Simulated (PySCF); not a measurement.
Species: AlMe2(nacnacH), C5H11AlN2.
Cartesian coordinates in Å at the PBE0-D3(BJ)/def2-SVP level; atoms count from 1:
```xyz
19
C5H11AlN2 angstrom
Al     0.6388   -0.0101    0.4565
C      0.4887   -0.0513    2.4231
H     -0.5547    0.0412    2.7704
H      1.0640    0.7610    2.9018
H      0.8850   -0.9935    2.8422
C      2.4527   -0.0064   -0.3187
H      2.4437   -0.1030   -1.4179
H      3.0775   -0.8272    0.0756
H      2.9943    0.9276   -0.0835
N     -0.4446    1.4051   -0.3088
C     -1.5184    1.2575   -1.0594
C     -2.0754    0.0385   -1.4552
C     -1.5386   -1.2005   -1.0926
N     -0.4671   -1.3866   -0.3485
H     -0.2084    2.3789   -0.1416
H     -2.0240    2.1687   -1.4094
H     -2.9685    0.0545   -2.0782
H     -2.0604   -2.0930   -1.4660
H     -0.2472   -2.3681   -0.2051
```

Computed, not measured: PySCF, PBE0-D3(BJ)/def2-SVP geometry optimisation, gas phase.

Question: Which atoms are bound to Al1, and at what distances?

Answer: 4 atoms: N10 1.940 Å, N14 1.941 Å, C6 1.973 Å, C2 1.973 Å. The nearest atom not counted as bound is H5, at 2.59 Å (others tie with it).

Question: List the angles at Al1.

Answer: 
| angle | degrees | distance of the outer atoms (Å) |
| --- | --- | --- |
| C2–Al1–C6 | 117.5 | 3.37 |
| C2–Al1–N10 | 111.5 | 3.23 |
| C6–Al1–N14 | 111.2 | 3.23 |
| C6–Al1–N10 | 110.9 | 3.22 |
| C2–Al1–N14 | 110.8 | 3.22 |
| N10–Al1–N14 | 92.0 | 2.79 |

Question: Describe the arrangement about Al1 in numbers.

Answer: Angles from 92.0° to 117.5°; τ4 = (360° − α − β)/141° = 0.93 with α and β the two widest (0 for a square, 1 for a tetrahedron).

Question: What are the other bond lengths?

Answer: C2–H3 and 5 like bonds 1.104 Å; N10–C11, C13–N14 1.318 Å; N10–H15, N14–H19 1.016 Å; C11–C12, C12–C13 1.398 Å; C11–H16, C13–H18 1.099 Å; C12–H17 1.089 Å.

Question: Give some angles away from the centre.

Answer: Al1–N10–C11 126.7°, N10–C11–C12 125.7°, C11–C12–C13 123.1°.

Question: What are the rotational constants (commonest isotopes, rigid rotor)?

Answer: A = 2421, B = 1238, C = 1180 MHz: a near-prolate asymmetric top.

Charge 0, singlet. No frequency check.

Time: 2.5 min; peak memory 0.77 GiB. Hardware: one thread of an AMD EPYC 7R43, on a shared host. That covers the optimisation of the geometry.

One conformer stands for the species.
